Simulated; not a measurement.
Born–Oppenheimer molecular dynamics of C₂H₁₀AlBSSi (16 atoms, charge 0, multiplicity 1). It starts from a relaxed structure.

These are results of RKS B3LYP-D4/STO-3G, not measurements.

| Item | Value |
| --- | --- |
| ensemble | NVT, Nosé–Hoover chain |
| time step | 0.5 fs |
| steps asked | 143 |
| set temperature | 200 K |
| thermostat | time constant 100 fs, chain length 3 (defaults) |
| seed | 66974 |

First frame:

```xyz
16
Properties=species:S:1:pos:R:3
B -1.550 -1.347 1.147
Al 0.452 -1.494 1.326
Si 1.929 -0.198 0.110
C 1.191 1.256 -0.872
S -0.167 0.837 -2.049
C -1.520 0.764 -0.852
H -2.196 -0.675 1.861
H -2.178 -2.052 0.447
H 1.061 -2.478 2.292
H 2.958 0.402 0.939
H 2.652 -0.987 -0.869
H 1.982 1.712 -1.489
H 0.835 2.052 -0.198
H -2.470 0.594 -1.379
H -1.390 -0.087 -0.126
H -1.610 1.679 -0.243
```

(1) What does the run give?

(2) What happens to the structure?

(3) How do temperature and energy run in time?

Results:

(1) The run went to its last step.

| Quantity | Value |
| --- | --- |
| steps done | 143 |
| time covered | 71.5 fs |
| mean temperature over the second half | 103 K |
| spread of the potential energy over the second half | 1.5 meV per atom |
| mean potential energy of the second half above the start | 12.6 meV per atom |

The conserved energy stayed within 0.13 meV per atom of its start (net change 0.056 meV per atom), so the integration is sound. The mean temperature of the second half is 49 % below the set value. A run of 0.071 ps of so small a system gives no equilibrium averages. Limits of this set-up: minimal basis.

(2) The same pairs are bonded in the first frame and the last. Pairs count as bonded within 1.25 times the sum of covalent radii (0.12 Å more for H–H). This is one draw of velocities; another would differ in detail.

(3) 
```csv
time (fs),T (K),potential energy less start (eV),conserved less start (meV/atom)
0,200,0.000,0.00
2,151,0.090,0.10
4,135,0.118,0.06
6,113,0.158,0.06
8,95,0.193,0.11
10,126,0.135,0.02
12,97,0.190,0.10
14,102,0.180,0.05
16,94,0.194,0.08
18,101,0.182,0.08
20,129,0.133,0.04
22,120,0.149,0.08
24,120,0.150,0.04
26,90,0.207,0.10
28,102,0.185,0.06
30,103,0.183,0.07
32,108,0.177,0.08
34,119,0.157,0.03
36,83,0.224,0.12
38,111,0.174,0.04
40,100,0.195,0.08
42,104,0.188,0.08
44,121,0.159,0.03
46,83,0.230,0.12
48,110,0.183,0.04
50,103,0.198,0.09
52,111,0.185,0.08
54,124,0.163,0.04
56,96,0.217,0.10
58,105,0.201,0.05
60,86,0.238,0.09
62,92,0.230,0.07
64,93,0.229,0.08
66,95,0.228,0.08
68,107,0.208,0.06
70,108,0.209,0.10
```

Run time: 8.6 min on 1 thread of Arm Neoverse V2 (shared host), peak memory 0.14 GiB.
